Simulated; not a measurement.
Ac2+, configuration [Rn] 7s1.

Method: scalar-relativistic Kohn-Sham, SOGGA, spin-polarised, spherical densities, finite nucleus; open shells are filled with parallel spins first (spin-orbit coupling, left out, can overturn this in heavy ions); Fermi nuclear charge, rms radius 5.6697 fm; computed with a radial shooting solver on a logarithmic mesh with Libxc functionals.

Energy parts (Ry):
| part | energy |
|---|---|
| total | -51367.4829 |
| kinetic | 59558.2772 |
| electron-nucleus | -129228.1254 |
| Hartree | 19176.6931 |
| exchange-correlation | -874.3278 |

Orbitals (lengths in bohr, moments of r in powers of bohr; <r^-3> diverges for s and p1/2):
orbital  occ.  eigenvalue (Ry)  <r^-3>       <r^4>   <1/r>      <r>
1s up       1        -7862.039       -   2.336e-07   115.6  0.01434
1s down     1        -7862.039       -   2.336e-07   115.6  0.01434
2s up       1        -1452.451       -  0.00003250   27.24  0.06023
2s down     1        -1452.451       -  0.00003250   27.24  0.06023
2p up       3        -1220.827   41290  0.00002865   23.15  0.05563
2p down     3        -1220.827   41290  0.00002865   23.15  0.05563
3s up       1        -362.9835       -    0.001151   10.07   0.1553
3s down     1        -362.9831       -    0.001151   10.07   0.1553
3p up       3        -298.0790    9884    0.001340   8.907   0.1588
3p down     3        -298.0786    9884    0.001340   8.907   0.1588
3d up       5        -238.6549    1131    0.001032   8.296   0.1442
3d down     5        -238.6545    1131    0.001032   8.296   0.1442
4s up       1        -90.94053       -     0.02376   4.380   0.3379
4s down     1        -90.93992       -     0.02376   4.380   0.3379
4p up       3        -69.69772    2550     0.03256   3.883   0.3626
4p down     3        -69.69703    2550     0.03256   3.883   0.3626
4d up       5        -47.27616   263.8     0.04160   3.506   0.3774
4d down     5        -47.27539   263.8     0.04160   3.506   0.3774
4f up       7        -23.14757   57.68     0.05186   3.154   0.3787
4f down     7        -23.14678   57.69     0.05186   3.154   0.3787
5s up       1        -20.32349       -      0.4575   1.943   0.7142
5s down     1        -20.32210       -      0.4574   1.943   0.7142
5p up       3        -13.90488   572.1      0.7584   1.680   0.8046
5p down     3        -13.90308   572.2      0.7582   1.680   0.8046
5d up       5         -6.92385   46.62       1.685   1.372   0.9606
5d down     5         -6.92099   46.64       1.683   1.372   0.9605
6s up       1         -4.00808       -       11.51  0.8214    1.594
6s down     1         -4.00171       -       11.38  0.8224    1.591
6p up       3         -2.48969   91.37       26.61  0.6603    1.947
6p down     3         -2.47525   92.66       25.67  0.6645    1.934
7s up       1         -1.09840       -       318.3  0.3433    3.682
7s down     0         -1.02596       -       303.5  0.3483    3.637

The highest occupied level is 7s up at -14.944 eV. The density falls to 0.001 e/bohr^3 at r = 4.52 bohr. For comparison, the ionisation energy in NIST's Atomic Spectra Database is 17.44 eV (semi-empirical). In exact Kohn-Sham theory the highest level is minus the ionisation energy, but local and semilocal functionals leave it too shallow, through self-interaction and a potential that decays too fast; potentials with the right tail come closer. The spin density at the nucleus is 170.9 e/bohr^3 (1s 0.5, 2s 0.1, 3s 0.0, 4s 0.0, 5s -0.1, 6s -2.3, 7s 172.6). The electron density at the nucleus is 5.302e+06 e/bohr^3 (large components only). Spin moment in Bohr magnetons: 1. Summed over all electrons, <r^2> = 67.68 bohr^2, which gives a Langevin (diamagnetic) susceptibility term of -53.6 x 10^-6 cm^3/mol.

Run time: the calculation behind this took 0.56 s of wall time on one thread (processor not recorded).
